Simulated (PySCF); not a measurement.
Predicted microwave data (PBE0/pcSseg-1 in PySCF (dipole) on a GFN2-xTB geometry, gas phase) for one isomer of C6H10ClF3:

| Property | Result |
| --- | --- |
| Rotational constants | A = 1481, B = 626.7, C = 568.9 MHz |
| Dipole components | \|μa\| = 1.15 D, \|μb\| = 1.16 D, \|μc\| = 1.22 D |
| Inertial defect | -259.41 u·Å² |
| κ | -0.87 |

Question: Which structure is it? (One computed conformer of each.)
A. `[CH3:1][C@@H:2]([Cl:3])[CH2:4][C@H:5]([CH2:6][F:7])[CH:8]([F:9])[F:10]` with C1–C2–C4–C5 -175°, C2–C4–C5–C6 -57°, C4–C5–C6–F7 -50°, C4–C5–C8–F9 -57°
B. `[CH3:1][CH2:2][C@:3]([CH3:4])([CH2:5][Cl:6])[C:7]([F:8])([F:9])[F:10]` with C1–C2–C3–C4 170°, C2–C3–C5–Cl6 57°

Answer: A. It is C[C@@H](Cl)C[C@H](CF)C(F)F, an asymmetric top, point group C1. The candidates at the same level (rigid rotor, commonest isotopes):

```tsv
SMILES	A (MHz)	B (MHz)	C (MHz)	μa (D)	μb (D)	μc (D)	Δ (u·Å²)	point group	rotor
CC[C@](C)(CCl)C(F)(F)F	1616	815.7	722.5	0.35	0.26	0.61	-232.76	C1	asymmetric top
C[C@@H](Cl)C[C@H](CF)C(F)F	1481	626.7	568.9	1.15	1.16	1.22	-259.41	C1	asymmetric top
```

`CC[C@](C)(CCl)C(F)(F)F` has B 30 % too high. No structure here is proved a minimum.

Timing: of two timed runs behind this (PBE0/pcSseg-1 NMR shielding; inputs of 20 atoms), the shorter took 47 s of wall time and the longer 79 s, on one thread of Arm Neoverse V1 (where recorded). Some hosts were shared, so the times are rough.
